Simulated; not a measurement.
Species: Ra62+. Configuration: [Ar] 3d8 (the NIST ground configuration). Method: scalar-relativistic Kohn-Sham, LDA (Slater exchange, VWN5 correlation), spin-polarised, spherical densities, finite nucleus; open shells are filled with parallel spins first (spin-orbit coupling, left out, can overturn this in heavy ions); Fermi nuclear charge, rms radius 5.7211 fm; computed with a radial shooting solver on a logarithmic mesh with Libxc functionals.

Radial electron density D(r) = 4 pi r^2 rho(r):

r (bohr),D(r) (e/bohr),spin D(r)
0.001088,19.47,-0.000367
0.001351,25.91,-0.000485
0.001676,34.07,-0.000631
0.002081,44.16,-0.000808
0.002582,56.24,-0.00101
0.003205,70.09,-0.00124
0.003977,85.05,-0.00146
0.004936,99.91,-0.00163
0.006127,112.8,-0.00167
0.007604,121.7,-0.00137
0.009437,124.6,-0.000110
0.01171,121.3,0.00386
0.01454,114.2,0.0157
0.01804,108.8,0.0494
0.02239,112.1,0.141
0.02779,127.5,0.373
0.03449,149.2,0.914
0.0428,162.9,2.05
0.05312,155.3,4.16
0.06593,130.7,7.45
0.08183,112.1,11.5
0.1016,116.3,14.8
0.126,127.0,15.3
0.1564,111.8,12.1
0.1942,68.20,6.84
0.241,26.29,2.58
0.2991,5.844,0.590
0.3712,0.6695,0.0721
0.4606,0.03431,0.00406

D(r) has 3 maxima, at r = 0.00936, 0.0446, 0.128 bohr, and minima at 0.0189, 0.0872 bohr, inside which lie 1.88, 11.14 electrons.

Timing: the calculation behind this took 0.14 s (wall time) on one thread (processor not recorded).
